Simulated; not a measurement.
Values are calculated unless marked as measured or tabulated.
Neutral neodymium, 60 electrons, occupied as [Kr] 4d10 4f4 5s2 5p5.75 6s2 5d0.25 (fractional occupations, a model configuration).

Level of theory: scalar-relativistic Kohn-Sham, Wu-Cohen GGA, spin-unpolarised, spherical densities, point nucleus (a radial shooting solver on a logarithmic mesh with Libxc functionals).

Energy parts (eV):
total: -261852.45
kinetic: 278704.13
electron-nucleus: -635983.99
Hartree: 101446.26
exchange-correlation: -6018.86

Orbitals (lengths in bohr, moments of r in powers of bohr; <r^-3> diverges for s and p1/2):
| orbital | occ. | eigenvalue (eV) | <r^-3> |
|---|---|---|---|
| 1s | 2 | -43399.81 | - |
| 2s | 2 | -7020.093 | - |
| 2p | 6 | -6276.397 | 9018 |
| 3s | 2 | -1523.344 | - |
| 3p | 6 | -1288.797 | 1836 |
| 3d | 10 | -963.1421 | 250.6 |
| 4s | 2 | -303.2968 | - |
| 4p | 6 | -226.4743 | 399.7 |
| 4d | 10 | -117.2702 | 44.91 |
| 5s | 2 | -41.0616 | - |
| 5p | 5.75 | -22.5979 | 54.05 |
| 6s | 2 | -3.6393 | - |
| 4f | 4 | -2.3886 | 4.896 |
| 5d | 0.25 | -2.1796 | 2.063 |
| 6p | 0 | -1.2435 | 3.318 |

The highest occupied level is 5d at -2.180 eV. Summed over all electrons, <r^2> = 87.99 bohr^2, which gives a Langevin (diamagnetic) susceptibility term of -69.7 x 10^-6 cm^3/mol. The density falls to 0.001 e/bohr^3 at r = 5.37 bohr.

Cost: the calculation behind this took 0.17 s (wall time) on one thread (processor not recorded).
